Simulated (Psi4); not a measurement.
CdCl2, singlet, geometry from GFN2-xTB (such geometries of metal compounds can be far from the true shape) (core potentials on Cd), atoms displaced at random by about 0.1 Å a coordinate.

Input for Psi4:
```
memory 2 GB

molecule mol {
0 1
  Cd   -0.459952    0.151752   -0.325245
  Cl    1.718892    0.013254   -0.900554
  Cl   -0.559993   -0.259837    1.871234
}

set basis def2-svp
set reference rks

optimize('pbe0')
print_variables()
```

Question: What does this run give for the total energy at the end of the optimisation, dipole moment, nuclear repulsion energy, number of basis functions?

Answer: 
```json
{
 "total_energy_at_the_end_of_the_optimisation": "-1087.6248 Eh",
 "dipole_moment": "0.00 D",
 "nuclear_repulsion_energy": "191.6441 Eh",
 "number_of_basis_functions": "67"
}
```
